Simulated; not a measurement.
Start from `BB(C)C` and change one atom or group to get `BB(C)F`.

PBE0-D4/def2-TZVP geometries, multiplicity 1.

```csv
property,`BB(C)C`
LUMO energy (B3LYP/def2-TZVPP) / eV,-1.68
HOMO–LUMO gap (ωB97M-V/def2-TZVPP) / eV,10.38
HOMO energy (ωB97M-V/def2-TZVPP) / eV,-9.95
HOMO–LUMO gap (PBE0/def2-TZVPP) / eV,6.22
HOMO energy (B3LYP/def2-TZVPP) / eV,-7.51
"ideal-gas entropy at 298 K and 1 bar (rigid rotor, harmonic PBE0-D4/def2-TZVP) / J/(mol·K)",321
```

Task: What does the change do to each property? (Best estimate.)

Result: Computed: 
| property | `BB(C)F` | shift |
| --- | --- | --- |
| LUMO energy (B3LYP/def2-TZVPP) / eV | -2.19 | -0.51 |
| HOMO–LUMO gap (ωB97M-V/def2-TZVPP) / eV | 10.30 | -0.08 |
| HOMO energy (ωB97M-V/def2-TZVPP) / eV | -10.31 | -0.36 |
| HOMO–LUMO gap (PBE0/def2-TZVPP) / eV | 6.06 | -0.16 |
| HOMO energy (B3LYP/def2-TZVPP) / eV | -7.84 | -0.33 |
| ideal-gas entropy at 298 K and 1 bar (rigid rotor, harmonic PBE0-D4/def2-TZVP) / J/(mol·K) | 316 | -5 |

With PBE0 the HOMO falls by 0.35 eV and the LUMO falls by 0.51 eV, so the gap narrows by about 0.16 eV. PBE moves the HOMO by -0.24 eV and ωB97M-V by -0.36 eV. The zero-point energy changes by -88.5 kJ/mol with -9 modes. Modes under 60 cm⁻¹, often nearly free rotors, make the harmonic entropy too high.

B3LYP here is the variant with VWN-RPA as its local correlation; programs differ in this.

Positive LUMOs are unbound, so they and the gaps depend on the basis.

Wall-clock times of runs on species here (9 to 12 atoms): PBE0-D4/def2-TZVPP single point (2 runs), 2 to 2.7 s each; B97M-V/def2-TZVPP single point (2 runs), 5.5 to 9.5 s each; wB97M-V/def2-TZVPP single point (2 runs), 7 to 12 s each; PBE0-D4/def2-TZVP relaxation (2 runs), 20 to 22 s each; PBE0-D4/def2-TZVP vibrational analysis (2 runs), 75 s to 2.4 min each. They ran on 2 threads of AMD EPYC 7B13 or Arm Neoverse V2. The hosts were shared, and the program was a development build.
